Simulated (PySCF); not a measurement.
Here is a job for PySCF.
```python
from pyscf import gto, scf, dft, solvent

mol = gto.M(
    atom='''
B     0.016082    0.017057    0.389283
Cl   -0.307772   -0.347060    2.048249
Cl    1.148066    1.277998    0.012603
S    -0.824341   -0.915724   -0.889049
C    -0.169298   -0.183183   -2.430213
H    -0.419724    0.871507   -2.462515
H    -0.646479   -0.712607   -3.247214
H     0.906037   -0.319441   -2.465101
''',
    basis='6-31g',
    charge=0,
    spin=0,
    verbose=3,
)

mf = dft.RKS(mol)
mf.xc = 'm062x'
mf = mf.PCM()
mf.with_solvent.method = 'COSMO'
mf.with_solvent.eps = 7.4257
mf.kernel()
mf.analyze()
```

Question: Estimate the dipole moment that PySCF with M062X/6-31G, COSMO(tetrahydrofuran) returns for this input.

Answer: 3.09 D

Question: Give the HOMO-LUMO gap at the level M062X/6-31G, COSMO(tetrahydrofuran).

Answer: 8.57 eV

Question: Estimate the number of basis functions that M062X/6-31G, COSMO(tetrahydrofuran) returns for this input.

Answer: 63

Question: Predict the HOMO energy from M062X/6-31G, COSMO(tetrahydrofuran).

Answer: -8.95 eV

Question: Roughly what does it cost on one core?

Answer: roughly 19 core-seconds.
